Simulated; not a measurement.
Spin polarisation of the 7p3 shell in neutral moscovium. Start: [Rn] 5f14 6d10 7s2 7p(up 1.5, down 1.5); electrons of 7p are moved from spin down to spin up, other shells keep equal spins. All-electron calculation, scalar-relativistic Kohn-Sham, PBE, spin-polarised, spherical densities, point nucleus. Program: a radial shooting solver on a logarithmic mesh with Libxc functionals. Estimate the energy gained and the exchange splitting at a moment of 3 Bohr magnetons.

Answer. At moment 3 the spin-polarisation energy is -1.231 eV and the 7p exchange splitting 1.716 eV, that is 0.572 eV per Bohr magneton; E = -I m^2/4 would give I = 0.547 eV.

Run times: of two timed runs behind this, the shorter needed 0.47 s of wall time and the longer 0.48 s, on one thread (processor not recorded).
